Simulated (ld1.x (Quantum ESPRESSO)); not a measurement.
Building the PAW potential for fluorine (F) (PBEsol, fully relativistic).

- Element: fluorine
- Generator: ld1.x (Quantum ESPRESSO) 7.5
- Type: PAW
- Functional: PBEsol
- Relativity: fully relativistic
- Frozen core: [He]
- Valence charge: 7
- Reference configuration: 2s2 2p5
- Partial waves: 2s (bound): rcut 0.30, rcutus 0.35 bohr; 2s channel at -1.75 Ry: rcut 0.30, rcutus 0.35 bohr; 2p (bound): rcut 0.75, rcutus 1.05 bohr; 2p channel at 0.75 Ry: rcut 0.75, rcutus 1.05 bohr; 3d channel at 0.1 Ry: rcut 0.95, rcutus 1.20 bohr; 3d channel at 2.5 Ry: rcut 0.95, rcutus 1.20 bohr
- Local potential: all-electron potential smoothed inside 0.45 bohr (lloc = -1)
- Core correction: Bessel-smoothed model core, default radius (core density twice the valence density)
- Augmentation charge: BG, radius 0.20 bohr

Open shells are filled in proportion to 2j + 1 (rel_dist='average').

All-electron outer shells of the reference configuration (PBEsol, scalar-relativistic, ld1.x):

```tsv
shell	level (eV)	outermost node (bohr)	outermost maximum (bohr)
1s	-661.16	–	0.11
2s	-29.72	0.24	0.76
2p	-11.05	–	0.71
```

**Question.** Is a potential produced?

**Answer.** No. ld1.x (Quantum ESPRESSO) 7.5 stopped with "compute_chi: chi too large beyond r_c": the function χ = (ε − T − V_loc)φ does not vanish beyond the cutoff radius.

The calculation behind this lasted 0.08 s of wall time on one thread (processor not recorded).
